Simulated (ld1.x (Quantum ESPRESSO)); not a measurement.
**Building the ultrasoft potential for H (Z = 1) (LDA (PZ), scalar-relativistic).**

ld1.x (Quantum ESPRESSO) 7.5 was run on this input:

```
&input
   title='H', zed=1., rel=1, dft='PZ', iswitch=3,
   config='1s1 2p-2',
   nld=2, rlderiv=1.55, eminld=-2.0, emaxld=5.0, deld=0.02
 /
 &inputp
   pseudotype=3, tm=.true., lloc=-2, rcloc=1.05,
   nlcc=.false.,
   which_augfun='PSQ', rmatch_augfun=1.05,
   file_pseudopw='H.UPF', file_wfcaegen='ae.wfc', file_wfcncgen='nc.wfc', file_beta='beta', file_chi='chi', file_wfcusgen='us.wfc'
 /
4
1S  1  0   1.00   0.00  1.25  1.40  0.0
1S  1  0   0.00  -0.10  1.25  1.40  0.0
2P  2  1  -2.00  -0.05  1.15  1.30  0.0
2P  2  1  -2.00   0.75  1.15  1.30  0.0
 &test
   configts(1)='1s1'
 /
```

Command:

```bash
ld1.x < H.in > H.out
```

The program printed (shortened: banner, matrices, multipoles, cross overlaps and the repeated all-electron block are left out):

```
Program LD1 v.7.5
     --------------------------- All-electron run ----------------------------

     H
     scalar relativistic calculation

     atomic number is  1.00
     dft =PZ   lsd =0 sic =0 latt =0  beta=0.20 tr2=1.0E-14
     Exchange-correlation= PZ
                           (   1   1   0   0   0   0   0)
     mesh = 929 r(mesh) =  99.48432 a.u. xmin = -7.00 dx = 0.01250
     1 Ry =  13.60569312 eV, c = 137.03599908

     n l     nl                  e(Ry)          e(Ha)          e(eV)
     1 0     1S 1( 1.00)        -0.4673        -0.2337        -6.3583

     final scf error:  5.8E-15 reached in  16 iterations

     Etot =      -0.891795 Ry,      -0.445897 Ha,     -12.133489 eV

     Ekin =       0.849687 Ry,       0.424844 Ha,      11.560585 eV
     Encl =      -1.841622 Ry,      -0.920811 Ha,     -25.056546 eV
     Eh   =       0.565570 Ry,       0.282785 Ha,       7.694965 eV
     Exc  =      -0.465430 Ry,      -0.232715 Ha,      -6.332492 eV

     normalization and overlap integrals

     s(1S/1S) =  1.000000  <r> =   1.6733  <r2> =    3.8158  r(max) =   1.0513

     ------------------------ End of All-electron run ------------------------

     --------------------- Generating US pseudopotential ---------------------

      Generating local potential from pseudized AE potential:
      Matching radius rcloc =   1.0500
      Enforcing V''(0)=0 (lloc=-2)

      Local pseudo, rcloc= 1.051 Estimated cut-off energy=    26.15 Ry
      Wfc-us  1S rcutus= 1.384  Estimated cut-off energy=    23.77 Ry
      Wfc-us  1S rcutus= 1.384  Estimated cut-off energy=    24.97 Ry
      Wfc-us  2P rcutus= 1.284  Estimated cut-off energy=    41.49 Ry
      Wfc-us  2P rcutus= 1.284  Estimated cut-off energy=    42.33 Ry

     Q pseudized with Bessel functions
     Expected ecutrho=     237.4125 due to l1=  1   l2=  1

     ------------------- End of pseudopotential generation -------------------

     Computing logarithmic derivative in   1.55857
     Computing logarithmic derivative in   1.55857
     Computing the partial wave expansion
     R is outside the sphere for l=    0 j= 0.00
     R is outside the sphere for l=    0 j= 0.00
     R is outside the sphere for l=    1 j= 0.00
     R is outside the sphere for l=    1 j= 0.00

     ---------------------- Testing the pseudopotential ----------------------

     H
     scalar relativistic calculation

     atomic number is  1.00   valence charge is  1.00
     dft =PZ   lsd =0 sic =0 latt =0  beta=0.20 tr2=1.0E-14
     mesh = 929 r(mesh) =  99.48432 xmin = -7.00 dx = 0.01250

     n l     nl             e AE (Ry)        e PS (Ry)    De AE-PS (Ry)
     1 0     1S   1( 1.00)       -0.46733       -0.46733        0.00000

     eps = 4.2E-15  iter =  4

     Etot =      -0.891795 Ry,      -0.445897 Ha,     -12.133489 eV
     Etotps =    -0.893062 Ry,      -0.446531 Ha,     -12.150732 eV

     Ekin =       0.726257 Ry,       0.363128 Ha,       9.881228 eV
     Encl =      -1.535804 Ry,      -0.767902 Ha,     -20.895676 eV
     Ehrt =       0.567728 Ry,       0.283864 Ha,       7.724339 eV
     Ecxc =      -0.468230 Ry,      -0.234115 Ha,      -6.370596 eV
     Epseu=      -0.183014 Ry,      -0.091507 Ha,      -2.490026 eV

     ---------------------- End of pseudopotential test ----------------------
```

Generation and configuration tests took about 2.5 s on one core of a shared server CPU.
